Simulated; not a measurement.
Born–Oppenheimer molecular dynamics of AlH5O2S (9 atoms, charge 0, multiplicity 1). It starts from a rough guess of a transition structure, not a stationary point.

All numbers below come from UKS revPBE-D4/STO-3G.

```json
{
 "ensemble": "NVE (velocity Verlet)",
 "time step": "0.5 fs",
 "steps asked": "150",
 "starting velocities drawn for": "600 K",
 "seed": "709567"
}
```

Frames 0.5 fs apart, positions in Å, forces in eV/Å.

Velocities at 55.0 fs (Å/ps):

```
Al -17.10 12.78 11.46
H -18.31 -13.29 21.92
O 9.56 -3.76 2.62
O 7.96 -10.64 -18.11
H -10.68 -16.75 50.07
S 5.44 -4.57 -1.22
H 70.06 74.35 -1.41
H -31.79 -4.29 -118.01
H -2.64 -8.11 25.51
```

```xyz
9
Properties=species:S:1:pos:R:3:forces:R:3 time_fs=55.0 energy_less_start_eV=-2.443 T=3301
Al -0.586 0.279 0.222 0.31 1.68 -4.78
H -0.791 1.456 -0.827 0.15 -0.76 1.18
O -0.847 -1.357 -0.219 -0.24 0.09 -1.25
O -0.462 0.122 1.864 0.75 1.87 3.02
H 2.830 0.843 -0.755 4.44 4.87 -1.41
S 1.988 -0.005 -0.512 -4.94 -5.35 -0.08
H -1.102 -1.489 0.751 -0.39 -1.81 1.24
H -0.126 1.098 2.116 -0.40 -0.95 0.45
H 1.744 -0.252 -1.900 0.32 0.35 1.64
9
Properties=species:S:1:pos:R:3:forces:R:3 time_fs=55.5 energy_less_start_eV=-2.259 T=3099
Al -0.595 0.286 0.228 0.24 1.23 -5.54
H -0.800 1.448 -0.815 0.13 -0.55 1.06
O -0.843 -1.359 -0.217 -0.09 0.48 -1.76
O -0.458 0.117 1.855 0.62 1.46 3.26
H 2.830 0.840 -0.731 4.71 5.13 -1.48
S 1.990 -0.007 -0.512 -5.25 -5.60 0.33
H -1.067 -1.454 0.752 -0.56 -2.17 1.91
H -0.142 1.095 2.058 -0.14 -0.35 0.91
H 1.743 -0.255 -1.885 0.34 0.38 1.31
9
Properties=species:S:1:pos:R:3:forces:R:3 time_fs=56.0 energy_less_start_eV=-2.168 T=2997
Al -0.603 0.292 0.233 0.16 0.73 -6.22
H -0.809 1.439 -0.800 0.10 -0.30 0.90
O -0.838 -1.361 -0.216 -0.06 0.77 -1.94
O -0.453 0.112 1.847 0.50 1.01 3.53
H 2.841 0.850 -0.712 4.22 4.62 -1.36
S 1.993 -0.010 -0.513 -4.77 -5.07 0.66
H -1.034 -1.424 0.758 -0.60 -2.43 2.22
H -0.159 1.090 2.001 0.11 0.28 1.34
H 1.743 -0.258 -1.867 0.34 0.38 0.85
9
Properties=species:S:1:pos:R:3:forces:R:3 time_fs=56.5 energy_less_start_eV=-2.140 T=2960
Al -0.612 0.299 0.237 0.08 0.18 -6.79
H -0.818 1.430 -0.783 0.05 0.00 0.70
O -0.833 -1.362 -0.216 -0.11 0.99 -1.72
O -0.449 0.107 1.839 0.42 0.62 3.85
H 2.863 0.871 -0.695 3.15 3.52 -1.13
S 1.994 -0.014 -0.514 -3.69 -3.93 1.01
H -1.002 -1.400 0.768 -0.54 -2.61 2.10
H -0.176 1.087 1.948 0.33 0.87 1.71
H 1.744 -0.260 -1.847 0.31 0.36 0.28
9
Properties=species:S:1:pos:R:3:forces:R:3 time_fs=57.0 energy_less_start_eV=-2.101 T=2914
Al -0.620 0.306 0.241 -0.01 -0.42 -7.24
H -0.826 1.420 -0.764 0.00 0.34 0.44
O -0.828 -1.364 -0.215 -0.21 1.15 -1.17
O -0.445 0.103 1.832 0.40 0.38 4.19
H 2.892 0.900 -0.681 1.84 2.16 -0.89
S 1.996 -0.017 -0.514 -2.34 -2.50 1.44
H -0.972 -1.382 0.784 -0.41 -2.73 1.60
H -0.191 1.085 1.899 0.50 1.31 2.02
H 1.745 -0.261 -1.827 0.25 0.31 -0.38
9
Properties=species:S:1:pos:R:3:forces:R:3 time_fs=57.5 energy_less_start_eV=-1.997 T=2798
Al -0.628 0.312 0.244 -0.09 -1.06 -7.56
H -0.834 1.411 -0.744 -0.07 0.70 0.16
O -0.824 -1.365 -0.215 -0.32 1.28 -0.41
O -0.441 0.098 1.825 0.45 0.36 4.53
H 2.925 0.934 -0.669 0.57 0.84 -0.70
S 1.997 -0.021 -0.514 -1.03 -1.09 1.95
H -0.942 -1.371 0.804 -0.27 -2.79 0.85
H -0.206 1.087 1.855 0.59 1.52 2.26
H 1.747 -0.261 -1.807 0.17 0.24 -1.09
9
Properties=species:S:1:pos:R:3:forces:R:3 time_fs=58.0 energy_less_start_eV=-1.813 T=2597
Al -0.637 0.319 0.247 -0.16 -1.71 -7.73
H -0.843 1.404 -0.724 -0.15 1.08 -0.16
O -0.819 -1.366 -0.215 -0.39 1.38 0.40
O -0.436 0.093 1.819 0.55 0.56 4.83
H 2.960 0.971 -0.659 -0.49 -0.28 -0.57
S 1.998 -0.025 -0.515 0.08 0.12 2.50
H -0.913 -1.367 0.825 -0.15 -2.80 0.02
H -0.219 1.093 1.816 0.63 1.49 2.46
H 1.750 -0.261 -1.790 0.08 0.17 -1.76
9
Properties=species:S:1:pos:R:3:forces:R:3 time_fs=58.5 energy_less_start_eV=-1.576 T=2338
Al -0.646 0.325 0.248 -0.21 -2.35 -7.76
H -0.851 1.400 -0.704 -0.22 1.44 -0.47
O -0.814 -1.367 -0.215 -0.42 1.44 1.13
O -0.432 0.089 1.814 0.68 0.95 5.07
H 2.993 1.006 -0.651 -1.28 -1.14 -0.48
S 2.000 -0.029 -0.515 0.92 1.05 2.98
H -0.885 -1.369 0.847 -0.07 -2.74 -0.77
H -0.230 1.102 1.784 0.61 1.24 2.63
H 1.752 -0.260 -1.777 0.00 0.10 -2.32
9
Properties=species:S:1:pos:R:3:forces:R:3 time_fs=59.0 energy_less_start_eV=-1.329 T=2069
Al -0.654 0.331 0.250 -0.24 -2.92 -7.67
H -0.861 1.399 -0.685 -0.30 1.77 -0.75
O -0.810 -1.368 -0.214 -0.41 1.46 1.73
O -0.427 0.085 1.810 0.81 1.44 5.21
H 3.023 1.040 -0.643 -1.85 -1.76 -0.43
S 2.001 -0.032 -0.514 1.49 1.72 3.28
H -0.856 -1.377 0.867 -0.02 -2.61 -1.45
H -0.240 1.113 1.757 0.58 0.84 2.76
H 1.755 -0.259 -1.770 -0.05 0.07 -2.68
9
Properties=species:S:1:pos:R:3:forces:R:3 time_fs=59.5 energy_less_start_eV=-1.119 T=1839
Al -0.663 0.337 0.250 -0.25 -3.40 -7.48
H -0.871 1.402 -0.669 -0.36 2.01 -0.98
O -0.805 -1.368 -0.214 -0.38 1.43 2.16
O -0.422 0.080 1.806 0.91 1.97 5.26
H 3.050 1.068 -0.637 -2.22 -2.19 -0.39
S 2.002 -0.036 -0.514 1.84 2.15 3.32
H -0.828 -1.392 0.883 -0.01 -2.42 -1.98
H -0.249 1.127 1.737 0.53 0.37 2.85
H 1.758 -0.258 -1.769 -0.06 0.07 -2.76
9
Properties=species:S:1:pos:R:3:forces:R:3 time_fs=60.0 energy_less_start_eV=-0.979 T=1686
Al -0.671 0.343 0.250 -0.25 -3.75 -7.23
H -0.882 1.410 -0.654 -0.41 2.15 -1.12
O -0.801 -1.369 -0.213 -0.33 1.37 2.42
O -0.418 0.076 1.803 0.99 2.46 5.21
H 3.070 1.092 -0.631 -2.46 -2.47 -0.36
S 2.004 -0.040 -0.513 2.01 2.40 3.10
H -0.800 -1.413 0.894 -0.01 -2.17 -2.35
H -0.257 1.142 1.724 0.48 -0.11 2.89
H 1.760 -0.256 -1.775 -0.02 0.11 -2.57
9
Properties=species:S:1:pos:R:3:forces:R:3 time_fs=60.5 energy_less_start_eV=-0.928 T=1629
Al -0.680 0.348 0.249 -0.24 -3.95 -6.94
H -0.894 1.423 -0.642 -0.43 2.17 -1.16
O -0.797 -1.369 -0.211 -0.27 1.28 2.53
O -0.413 0.073 1.801 1.04 2.90 5.09
H 3.085 1.109 -0.626 -2.61 -2.65 -0.33
S 2.006 -0.043 -0.512 2.04 2.52 2.63
H -0.772 -1.439 0.900 -0.03 -1.88 -2.58
H -0.263 1.157 1.718 0.44 -0.57 2.89
H 1.762 -0.255 -1.787 0.06 0.18 -2.12
```

Of the whole run (75 fs, mean temperature of the second half 2572 K): The conserved energy stayed within 1.2 meV per atom of its start (net change 0.18 meV per atom), so the integration is sound. The system heated up, since it started high on the potential surface and ran downhill. A run of 0.075 ps of so small a system gives no equilibrium averages. The orbitals stay closed-shell, which can raise the energy where a bond breaks towards radicals; this wasn't checked here. Limits of this set-up: minimal basis.

Time of the run: 4.9 min on 1 thread of Arm Neoverse V2 (shared host), peak memory 0.1 GiB.
